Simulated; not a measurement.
Trial structure: TiCl3(OH) (intended: bonds Ti1–Cl2, Ti1–Cl3, Ti1–Cl4, Ti1–O5, O5–H6), bond O5-H6 stretched by 0.9 A.

```xyz
6

Ti     0.3802    -0.1716    -0.0197
Cl     2.0135     1.0133    -0.6878
Cl     1.0599    -0.9786     1.8300
Cl     0.4252    -1.8449    -1.3324
O     -1.0987     0.5980     0.0330
H     -2.7800     1.3838     0.1770
```
Charge 0, spin multiplicity 3.

Question: Describe the outcome of relaxing it with PBE0/def2-TZVP, unrestricted.

Answer: After 17 energy evaluations the energy has fallen by 17.1 kcal/mol and it ends as separated Cl3OTi + H (closest contact O5···H6 3.5 Å). The end point (C1): very flat minimum (lowest mode 6i cm⁻¹; its symmetry is not resolved).

Final geometry:
```xyz
6

Ti     0.7941    -0.3654    -0.0321
Cl     2.2931     1.0627    -0.7060
Cl     1.2512    -1.0530     1.9826
Cl     0.4071    -1.9683    -1.4434
O     -0.8070     0.4254    -0.0303
H     -3.9384     1.8986     0.2294
```

Another start of this set ends 61.0 kcal/mol lower at this level (the intended structure, bonds Ti1–Cl2, Ti1–Cl3, Ti1–Cl4, Ti1–O5, O5–H6; Cs). At the end point <S²> = 2.01. The multiplicity was held at 3; other spin states were not compared, and one may lie lower. Which piece holds the spin is not read from the run. Distances between the pieces and their soft modes are only loosely converged. Bonds are judged by distance (1.2 times the sum of covalent radii, 1.32 for bridging hydrogen, 1.5 where pieces are held stiffly; atoms across a flat four-ring of two O, N, S or halogen bridges, and doubly bridged s-block atoms, are not joined).
